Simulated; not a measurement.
Basis sets compared for 1-ethyl-3-methylimidazolium tris(triflyl)methide, `CCn1cc[n+](C)c1.O=S(=O)([C-](S(=O)(=O)C(F)(F)F)S(=O)(=O)C(F)(F)F)C(F)(F)F`. Total charge 0; singlet. Geometry r2SCAN-D4/def2-SVP. The program on 2 threads of AMD EPYC 7R13 on a shared host and a share (18 GiB) of an NVIDIA H100 80GB HBM3; times are rough, and most runs start from earlier orbitals.

```xyz
41

C    -1.9513    0.9859   -4.2406
C    -1.7184    0.2737   -2.9194
N    -0.3332   -0.1892   -2.7639
C     0.1458   -1.4445   -3.0654
C     1.4659   -1.4647   -2.7069
N     1.7681   -0.2194   -2.2043
C     2.9771    0.1206   -1.4612
C     0.6631    0.5305   -2.2331
H    -3.0029    1.3015   -4.3050
H    -1.7370    0.3304   -5.0987
H    -1.3233    1.8861   -4.3243
H    -1.9263    0.9173   -2.0511
H    -2.3531   -0.6187   -2.8180
H    -0.4894   -2.2148   -3.4950
H     2.2030   -2.2624   -2.7432
H     2.8334   -0.1560   -0.4033
H     3.1514    1.2015   -1.5323
H     3.8271   -0.4149   -1.9016
H     0.5567    1.5231   -1.8012
O     1.7528    0.1867    4.1317
S     1.5535   -0.1931    2.7332
O     2.4805    0.2673    1.6913
C    -0.0958    0.1564    2.3639
S    -0.6059    0.0040    0.7489
O     0.3674   -0.9098    0.1046
O    -0.9758    1.2469    0.0419
C    -2.2166   -1.0096    0.7119
F    -2.3543   -1.7540    1.7920
F    -2.1059   -1.8157   -0.3627
F    -3.2744   -0.2418    0.5311
S    -1.1669    0.8487    3.5296
O    -1.1555    0.1671    4.8167
O    -2.4115    1.0795    2.7793
C    -0.4870    2.5848    3.8810
F     0.2961    2.9908    2.8825
F     0.1993    2.5959    5.0108
F    -1.5206    3.4153    3.9851
C     1.7053   -2.0902    2.6781
F     2.3660   -2.4847    3.7597
F     0.5083   -2.6655    2.6615
F     2.3842   -2.4651    1.5964
```

Single mean-field runs in def2-SVP, def2-TZVP are fitted with def2-universal-jkfit.

Binding counts from free atoms (C triplet, N quartet, H doublet, O triplet, S triplet, F doublet) in the same basis, without a counterpoise term.

| level | functions | energy (Eh) | HOMO (eV) | LUMO (eV) | binding per atom (eV) | wall time |
| --- | --- | --- | --- | --- | --- | --- |
| PBE-D4/def2-SVP | 487 | -3037.3784 | -5.73 | -2.42 | 4.45 | 7 s |
| PBE0-D4/def2-SVP (with forces) | 487 | -3037.4439 | -7.31 | -1.48 | 4.23 | 12 s |

Question: Estimate the rows for PBE-D4/def2-TZVP, PBE0-D4/def2-TZVP.

Answer: 
```
            level  functions  energy (Eh)  HOMO (eV)  LUMO (eV)  binding per atom (eV)  wall time
 PBE-D4/def2-TZVP       1014   -3040.1046      -6.03      -2.56                   4.44       13 s
PBE0-D4/def2-TZVP       1014   -3040.1658      -7.44      -1.59                   4.24       13 s
```
